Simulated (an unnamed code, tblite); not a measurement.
Removing and adding an electron: MoO2(OiPr)2 (C₆H₁₄MoO₄). Total charge 0; singlet. Geometry: PBE-D4/def2-SVP. The unnamed code, gas phase; energy differences of separate SCF runs; the oxidised species was run as a doublet alone; the reduced species was run as a doublet alone.

```xyz
25

Mo   -0.0910   -0.0695    0.4269
O     0.3647   -1.4309    1.3510
O    -0.9643    0.9694    1.4628
O    -1.1668   -0.5853   -1.0131
C    -2.5739   -0.7435   -1.2664
C    -3.2612    0.6179   -1.2506
C    -3.1721   -1.7366   -0.2730
H    -2.6281   -1.1744   -2.2918
H    -3.1862    1.0798   -0.2447
H    -4.3349    0.5127   -1.5059
H    -2.7951    1.3015   -1.9874
H    -2.6171   -2.6949   -0.2921
H    -3.1320   -1.3267    0.7581
H    -4.2331   -1.9429   -0.5190
O     1.4321    0.7918   -0.2330
C     2.8106    0.9269    0.1550
C     3.5220   -0.4156    0.0220
C     2.8994    1.5240    1.5574
H     3.2393    1.6480   -0.5772
H     3.0840   -1.1587    0.7196
H     4.5995   -0.3081    0.2597
H     3.4323   -0.8066   -1.0107
H     2.3367    2.4762    1.6160
H     2.4800    0.8202    2.3067
H     3.9550    1.7253    1.8293
```

In the def2 sets Mo takes a core potential; there is no spin–orbit coupling. The xTB rows come from tblite. HOMO above LUMO, or a gap near zero within one spin, warns that the state may not be the lowest or that an electron is smeared out.

Q: Estimate orbital energies and vertical ionisation energies and electron affinities at: GFN1-xTB; GFN2-xTB; PBE-D4/def2-TZVP; B97M-V/def2-TZVP; PBE0-D4/def2-TZVP.

A: 
| level | −HOMO (eV) | vertical IE (eV) | −LUMO (eV) | vertical EA (eV) | HOMO–LUMO gap (eV) | IE − EA (eV) | remarks |
| --- | --- | --- | --- | --- | --- | --- | --- |
| GFN1-xTB | 12.33 | 14.69 | 7.31 | 4.51 | 5.02 | 10.18 | – |
| GFN2-xTB | 11.05 | 13.64 | 7.07 | 4.10 | 3.98 | 9.53 | – |
| PBE-D4/def2-TZVP | 6.90 | – | 2.67 | -0.12 | 4.23 | – | HOMO above zero (-1 doublet) |
| B97M-V/def2-TZVP | 7.36 | 9.76 | 2.66 | 0.02 | 4.70 | 9.74 | HOMO above zero (-1 doublet), gap within one spin near zero (+1 doublet) |
| PBE0-D4/def2-TZVP | 8.48 | 10.10 | 2.00 | 0.33 | 6.49 | 9.77 | HOMO above zero (-1 doublet) |

Run but left out: PBE-D4/def2-TZVP (charge +1 doublet: an occupied level 0.00 eV above an empty one).   A HOMO above zero means that the electron is unbound at that level or that self-interaction error raises the level; the energy of removing that electron tells which. Raw xTB energy differences between charge states are shifted by several eV; the methods need an empirical correction for them. Sets without diffuse functions give affinities that are too small. A negative affinity means that the extra electron isn't bound; its size then hangs on the basis.

Wall-clock times with 25 atoms in the input: PBE-D4/def2-TZVP single point in the unnamed code (2 runs), 8 to 21 s each on 4 threads; PBE0-D4/def2-TZVP single point in the unnamed code (3 runs), 27 s to 1.9 min each on 4 threads; B97M-V/def2-TZVP single point in the unnamed code (3 runs), 37 s to 4.3 min each on 4 threads. They ran on Arm Neoverse V2. The times give a sense of scale, and aren't a controlled comparison. The hosts were shared, and the unnamed code was a development build.
